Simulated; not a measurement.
Results of a calculation; reference values are marked as such.
Au3+, 76 electrons, occupied as [Xe] 4f14 5d7 6d1 (not the ground configuration).

Code: a radial shooting solver on a logarithmic mesh with Libxc functionals. Model: scalar-relativistic Kohn-Sham, LDA (Slater exchange, Perdew-Wang correlation), spin-unpolarised, spherical densities, point nucleus.

Energy parts (hartree):
total: -18997.8836
kinetic: 21257.0279
electron-nucleus: -47163.6469
Hartree: 7258.8862
exchange-correlation: -350.1508

Orbitals (lengths in bohr, moments of r in powers of bohr; <r^-3> diverges for s and p1/2; r(max) is where P^2 peaks):
orbital  occ.  eigenvalue (hartree)  <r^-3>   r(max)      <r^2>
1s          2             -2968.205       -  0.01042  0.0003934
2s          2             -525.1252       -  0.06020   0.005999
2p          6             -454.3232   25470  0.04982   0.005049
3s          2             -125.1979       -   0.1697    0.03871
3p          6             -104.6674    5824   0.1691    0.03978
3d         10             -82.71554   723.8   0.1376    0.03294
4s          2             -28.44651       -   0.3827     0.1872
4p          6             -21.71287    1405   0.4029     0.2139
4d         10             -13.63176   152.6   0.4104     0.2430
5s          2              -5.62585       -   0.8455     0.9488
4f         14              -4.65217   29.45   0.3748     0.3001
5p          6              -3.81021   246.9   0.9472      1.253
5d          7              -1.74863   16.94    1.171      2.230
6d          1              -0.59372   2.368    3.485      16.03

The highest occupied level is 6d at -16.156 eV. The density falls to 0.001 e/bohr^3 at r = 4.49 bohr. Summed over all electrons, <r^2> = 50.03 bohr^2, which gives a Langevin (diamagnetic) susceptibility term of -39.6 x 10^-6 cm^3/mol.

The calculation behind this needed 0.23 s of wall time on one thread (processor not recorded).
